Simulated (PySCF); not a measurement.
Species: (Cl2In-mu-NCS)2, C2Cl4In2N2S2.
Structure used (PBE0-D3(BJ)/def2-SVP), in Å, numbered top down from 1:
```xyz
12
C2Cl4In2N2S2 angstrom
In     1.6140    0.1994    0.4773
Cl     2.3102    2.2780    1.2343
Cl     2.9186   -1.6962    0.1855
N     -0.3270   -0.4186    1.3436
C     -0.6452   -0.6691    2.4954
S     -1.0526   -0.9872    3.9659
In    -1.5200   -0.4682   -0.5206
Cl    -3.2100    1.1179   -0.4911
Cl    -1.6562   -2.6578   -1.2783
N      0.3298    0.4461   -1.3003
C      0.5422    1.0190   -2.3568
S      0.8116    1.7541   -3.7040
```

Theory: TDDFT PBE0/def2-SVPD, vertical, gas phase, core orbitals frozen in the response, def2 core potentials past Kr (PySCF 2.14.0, density-fitted response routines). Spin–orbit coupling is left out.

Kohn–Sham orbitals with the atoms that hold most of them (Löwdin shares over 4%, at most four atoms; ? is withheld):

| orbital | ε (eV) | atoms |
| --- | --- | --- |
| HOMO-3 | -9.04 | S6 24%, S12 13%, N4 10%, C5 9% |
| HOMO-2 | -8.89 | S12 30%, S6 18%, N10 11%, C11 10% |
| HOMO-1 | -8.68 | ? |
| HOMO | -8.57 | ? |
| LUMO | -3.50 | S6 12%, S12 11%, C5 10%, N4 9% |
| LUMO+1 | -2.74 | In7 19%, In1 19%, Cl2 12%, Cl8 12% |
| LUMO+2 | -1.94 | C11 18%, S12 17%, C5 16%, S6 15% |

Task: Give the leading atoms of the HOMO-1.

Result: S6 (bonded to C) 37%; S12 (bonded to C) 16%; N4 (bonded to C and 2 In) 16%; C5 (bonded to N and S) 13%. By element: sulfur 53%, nitrogen 16% or more, carbon 13% or more.

Task: Which atoms hold the HOMO, and with what shares?

Result: S12 (bonded to C) 38%; S6 (bonded to C) 17%; N10 (bonded to C and 2 In) 16%; C11 (bonded to N and S) 13%. By element: sulfur 56%, nitrogen 16% or more, carbon 13% or more.

Task: How does S1 compare with the orbital gap of 5.08 eV?

Result: S1 is at 3.83 eV (f = 0.0000), 1.24 eV below the gap, made of HOMO→LUMO (88%). Without the coupling terms of the response equations the lowest excitation would equal the gap.

Task: Give energy, strength and leading configuration of S1, S2, S3 and S5, and follow the Löwdin shares of the leading atoms from the occupied to the empty orbital.

Result: 
- S1 (3.83 eV, f 0.0000), HOMO→LUMO (88%): S12 38% → 11%, S6 17% → 12%
- S2 (3.93 eV, f 0.0000), HOMO-1→LUMO (86%): S6 37% → 12%, S12 16% → 11%
- S3 (4.60 eV, f 0.246), HOMO-2→LUMO (86%): S12 30% → 11%, S6 18% → 12%
- S5 (4.91 eV, f 0.0005), HOMO→LUMO+1 (91%): S12 38% → at most 12%, S6 17% → at most 12%, In7 at most 13% → 19%, In1 at most 13% → 19%

One conformer stands for the species.

Run time: the TDDFT PBE0/def2-SVPD run behind this (12 atoms in its input) took 14 min (wall time) on one thread of Arm Neoverse V1, with a peak memory of 1.7 GiB. The host was shared with other jobs, which can slow a run.
